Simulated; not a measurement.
Consider the cleavage of the Ge–Ge bond: `[GeH3][GeH2][GeH2][GeH2][GeH3]` + `CN[SiH2]F` → `C[N]([GeH3])[SiH2]F` + `[GeH3][GeH2][GeH2][GeH3]`.

Gas-phase electronic energies from the program, PBE0-D4/def2-TZVP geometries. CCSD(T)/CBS is the MP2 limit (def2-TZVPP, def2-QZVPP) plus CCSD(T) − MP2 in def2-TZVPP, frozen cores. Functionals use def2-TZVPP. B3LYP here is the variant with VWN-RPA as its local correlation; programs differ in this. HSE06 is defined as in plane-wave codes. For Ge outer-core shells are correlated without core-valence functions, which leaves a few kJ/mol of doubt a bond. Scalar relativity is left out up to krypton. One conformer a species, not always the lowest.

`[GeH3][GeH2][GeH2][GeH2][GeH3]`:

```xyz
17

Ge   -2.422    0.465   -1.081
Ge   -1.687   -0.710    0.907
Ge    0.377   -1.890    0.423
Ge    1.897   -0.348   -0.671
Ge    1.988    1.718    0.593
H    -2.681   -0.540   -2.215
H    -3.711    1.261   -0.821
H    -1.325    1.440   -1.539
H    -2.781   -1.684    1.383
H    -1.431    0.306    2.036
H     1.014   -2.414    1.724
H     0.085   -3.096   -0.490
H     1.377   -0.055   -2.091
H     3.306   -0.957   -0.795
H     2.909    2.749   -0.079
H     0.576    2.317    0.705
H     2.509    1.438    2.012
```

`CN[SiH2]F`:

Cartesian coordinates in Å:
```
C 1.347 -0.401 0.085
N 0.205 0.431 0.403
Si -1.375 0.187 -0.154
F -1.624 0.615 -1.681
H 1.962 0.009 -0.725
H 1.986 -0.547 0.961
H 1.001 -1.388 -0.232
H 0.449 1.330 0.787
H -2.281 1.027 0.662
H -1.671 -1.263 -0.106
```

`C[N]([GeH3])[SiH2]F`:

Cartesian coordinates in Å:
```
C 0.558 -0.063 -1.426
N -0.064 -0.067 -0.107
Ge 0.984 -0.753 1.254
Si -1.532 0.744 0.152
F -1.368 2.332 0.325
H 0.936 -1.057 -1.687
H 1.395 0.643 -1.491
H -0.170 0.218 -2.193
H 1.347 -2.201 0.876
H 0.169 -0.691 2.550
H 2.278 0.074 1.375
H -2.399 0.570 -1.038
H -2.133 0.251 1.411
```

`[GeH3][GeH2][GeH2][GeH3]`:

```xyz
14

Ge    1.457   -1.430   -1.289
Ge   -0.467   -1.623    0.170
Ge   -1.574    0.527    0.357
Ge    0.050    2.240    0.900
H     2.476   -0.456   -0.674
H     1.025   -0.880   -2.659
H     2.140   -2.792   -1.496
H    -1.440   -2.686   -0.373
H    -0.001   -2.074    1.567
H    -2.673    0.476    1.435
H    -2.242    0.870   -0.988
H     0.805    1.860    2.185
H     1.070    2.365   -0.244
H    -0.626    3.605    1.110
```

Task: Is it downhill or uphill in electronic energy at CCSD(T)/CBS, and by how much? (Estimate.)

Result: Computed: Uphill: ΔE = +0.34 eV.

Task: What do these levels give: PBE-D4, B97M-V, CAM-B3LYP-D4, B2PLYP, PBE-QIDH, r2SCAN, B3LYP, HSE06, BHLYP, MP2/def2-TZVPP, SCS-MP2/def2-TZVPP, MP2/def2-QZVPP? (Best estimate.)

Result: The calculation gave: PBE-D4 0.45, B97M-V 0.27, CAM-B3LYP-D4 0.33, B2PLYP 0.33, PBE-QIDH 0.36, r2SCAN 0.38, B3LYP 0.37, HSE06 0.43, BHLYP 0.33, MP2/def2-TZVPP 0.30, SCS-MP2/def2-TZVPP 0.26, MP2/def2-QZVPP 0.32 eV.

Largest T1 diagnostic among the species: 0.012.

From BLYP to BHLYP (50 % exact exchange), in def2-TZVPP and without D4, ΔE moves by −0.05 eV. In def2-TZVPP, CCSD(T) changes the Hartree–Fock value by +0.07 eV (the triples alone add −0.00 eV) and MP2 changes it by +0.07 eV.

Wall-clock times of runs on species here (10 to 17 atoms): B3LYP-D4/def2-TZVPP single point (4 runs), 2.5 to 7 s each on 2 to 6 threads, plus one NVIDIA H100 GPU for 3 of the runs; PBE0-D4/def2-TZVPP single point (4 runs), 2.2 to 12 s each on 2 to 6 threads, plus one NVIDIA H100 GPU for 3 of the runs; CAM-B3LYP-D4/def2-TZVPP single point (4 runs), 5 to 13 s each on 2 to 6 threads, plus one NVIDIA H100 GPU for 3 of the runs; B97M-V/def2-TZVPP single point (4 runs), 2.1 to 25 s each on 2 to 6 threads, plus one NVIDIA H100 GPU for 3 of the runs; MP2/def2-QZVPP single point (4 runs), 8 to 23 s each on 2 to 6 threads, plus one NVIDIA H100 GPU for 3 of the runs; PBE0-D4/def2-TZVP vibrational analysis (3 runs), 2 to 3.2 min each on 2 to 3 threads, plus one NVIDIA H100 GPU for 2 of the runs. The processor was AMD EPYC 7R13 (where recorded). Some hosts and some GPUs were shared with other jobs. The program was a development build.
